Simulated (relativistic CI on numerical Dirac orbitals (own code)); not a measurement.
Level scheme of No11+

Calculated at this level of theory: Dirac-Coulomb-Breit CI, separate exchange-only KLI orbitals for each configuration, model QED, unscaled Slater integrals (own radial code, finite nucleus).

Configuration list (outside the closed core [Xe] 4f14 5d10): 5f⁵6s²6p⁶, 5f⁷6s²6p⁴, 5f⁷6s6p⁵, 5f⁶6s6p⁶, 5f⁴6s²6p⁶7s, 5f³6s²6p⁶7s², 5f⁴6s²6p⁶8s. Levels of other configurations are missing.

| No. | Configuration | Term | J | E (cm⁻¹) | % | Lifetime (s) | jj configuration (%) |
| --- | --- | --- | --- | --- | --- | --- | --- |
| 1 | 5f⁷6s²6p⁴ | ¹⁰P° | 11/2 | 0.0 | 55 |  | 5f5/2^4 5f7/2^3 6p3/2^2 (35) |
| 2 | 5f⁷6s²6p⁴ | ⁸P° | 9/2 | 10564.3 | 33 | 9.53e-02 | 5f5/2^5 5f7/2^2 6p3/2^2 (36) |
| 3 | 5f⁷6s²6p⁴ | ⁸P° | 7/2 | 27081.5 | 24 | 1.05e-02 | 5f5/2^5 5f7/2^2 6p3/2^2 (34) |
| 4 | 5f⁷6s²6p⁴ | ⁶P° | 3/2 | 32707.1 | 38 |  | 5f7/2 6p3/2^2 (46) |
| 5 | 5f⁷6s²6p⁴ | ⁶F° | 11/2 | 34932.9 | 21 | 2.69e-03 | 5f7/2 6p3/2^2 (58) |
| 6 | 5f⁷6s²6p⁴ | ⁶P° | 5/2 | 37030.2 | 28 | 5.62e-02 | 5f5/2^4 5f7/2^3 6p3/2^2 (30) |
| 7 | 5f⁷6s²6p⁴ | ⁴F° | 9/2 | 39190.4 | 12 | 1.71e-03 | 5f7/2 6p3/2^2 (56) |
| 8 | 5f⁷6s²6p⁴ | ⁶P° | 7/2 | 40741.2 | 13 | 2.50e-02 | 5f7/2 6p3/2^2 (58) |
| 9 | 5f⁷6s²6p⁴ | ⁸S° | 7/2 | 42516.3 | 28 | 5.76e-03 | 5f5/2^5 5f7/2^2 6p3/2^2 (37) |
| 10 | 5f⁷6s²6p⁴ | ⁶G° | 3/2 | 43826.2 | 31 | 1.73e-02 | 5f5/2^5 5f7/2^2 6p3/2^2 (53) |
| 11 | 5f⁷6s²6p⁴ | ⁸H° | 5/2 | 44934.6 | 23 | 1.88e-02 | 5f5/2^5 5f7/2^2 6p3/2^2 (43) |
| 12 | 5f⁷6s²6p⁴ | ⁸D° | 9/2 | 45239.2 | 25 | 1.42e-03 | 5f5/2^5 5f7/2^2 6p3/2^2 (50) |
| 13 | 5f⁷6s²6p⁴ | ⁸K° | 21/2 | 48668.0 | 48 |  | 5f5/2^5 5f7/2^2 6p3/2^2 (43) |
| 14 | 5f⁷6s²6p⁴ | ⁶G° | 13/2 | 48760.5 | 19 | 1.29e-02 | 5f5/2^5 5f7/2^2 6p3/2^2 (76) |
| 15 | 5f⁷6s²6p⁴ | ⁸H° | 7/2 | 48836.8 | 14 | 2.40e-02 | 5f5/2^5 5f7/2^2 6p3/2^2 (60) |
| 16 | 5f⁷6s²6p⁴ | ⁶I° | 11/2 | 49756.8 | 13 | 5.53e-03 | 5f5/2^5 5f7/2^2 6p3/2^2 (70) |
| 17 | 5f⁷6s²6p⁴ | ⁸H° | 9/2 | 50797.4 | 24 | 7.01e-03 | 5f5/2^5 5f7/2^2 6p3/2^2 (54) |
| 18 | 5f⁷6s²6p⁴ | ⁸K° | 15/2 | 53864.4 | 19 | 1.97e-01 | 5f5/2^5 5f7/2^2 6p3/2^2 (45) |
| 19 | 5f⁷6s²6p⁴ | ⁸P° | 7/2 | 53969.2 | 14 | 4.64e-03 | 5f5/2^5 5f7/2^2 6p3/2^2 (40) |
| 20 | 5f⁷6s²6p⁴ | ⁸K° | 19/2 | 54063.2 | 40 | 1.70e-01 | 5f5/2^4 5f7/2^3 6p3/2^2 (47) |
| 21 | 5f⁷6s²6p⁴ | ⁸K° | 17/2 | 54700.3 | 29 | 1.83e+01 | 5f5/2^4 5f7/2^3 6p3/2^2 (43) |
| 22 | 5f⁷6s²6p⁴ | ⁸H° | 11/2 | 55222.9 | 23 | 1.68e-02 | 5f5/2^5 5f7/2^2 6p3/2^2 (45) |
| 23 | 5f⁷6s²6p⁴ | ⁸I° | 13/2 | 55593.3 | 16 | 2.97e-02 | 5f5/2^4 5f7/2^3 6p3/2^2 (56) |
| 24 | 5f⁷6s²6p⁴ | ⁶P° | 5/2 | 56105.8 | 18 | 3.22e-03 | 5f5/2^5 5f7/2^2 6p3/2^2 (60) |
| 25 | 5f⁷6s²6p⁴ | ⁶F° | 7/2 | 56180.5 | 15 | 3.06e-03 | 5f5/2^5 5f7/2^2 6p3/2^2 (58) |
| 26 | 5f⁷6s²6p⁴ | ⁸H° | 5/2 | 56544.1 | 13 | 6.57e-03 | 5f5/2^5 5f7/2^2 6p3/2^2 (31) |
| 27 | 5f⁷6s²6p⁴ | ⁴I° | 9/2 | 57490.7 | 11 | 2.78e-03 | 5f5/2^5 5f7/2^2 6p3/2^2 (62) |
| 28 | 5f⁷6s²6p⁴ | ⁶F° | 11/2 | 57544.1 | 22 | 1.99e-03 | 5f5/2^5 5f7/2^2 6p3/2^2 (45) |
| 29 | 5f⁷6s²6p⁴ | ⁶H° | 15/2 | 58111.3 | 20 | 1.45e+00 | 5f5/2^4 5f7/2^3 6p3/2^2 (41) |
| 30 | 5f⁷6s²6p⁴ | ⁶I° | 13/2 | 58522.7 | 17 | 5.05e-02 | 5f5/2^4 5f7/2^3 6p3/2^2 (45) |

Energies count from the lowest computed level; ° marks odd parity; lifetimes are radiative, by E1, M1, E2, M2 decay to levels of this space only; some are left blank where a channel outside the calculation adds to the decay or the decay crosses a small, uncertain gap. Filled j subshells are mostly left out of the jj labels.

The mean weight of the leading LS term, summed over parents, in these 30 levels is 23 %, and that of the leading jj configuration (from the same eigenvectors) 49 %, so jj coupling describes them better and the LS labels are nominal.

At this charge energies of transitions that change n are usually good to better than 1 %, and those within a shell (Δn = 0) to a few per cent. Terms inside the open d or f shell come out 10 to 20 % too wide with unscaled integrals. Levels and lines within the n = 5 or 6 shells can be off by up to 10 % or somewhat more, and those that change n by about 2 %, since core polarisation is missing. The computed lowest level isn't the tabulated ground level, which NIST ASD gives as 5f5 6H°5/2.

LS names give the leading component of a level, which can be under half, so a name can repeat, a term be missing and a line seem to break the LS rules.

Time and hardware: the calculation behind this needed 23 s of wall time on one thread (processor not recorded).
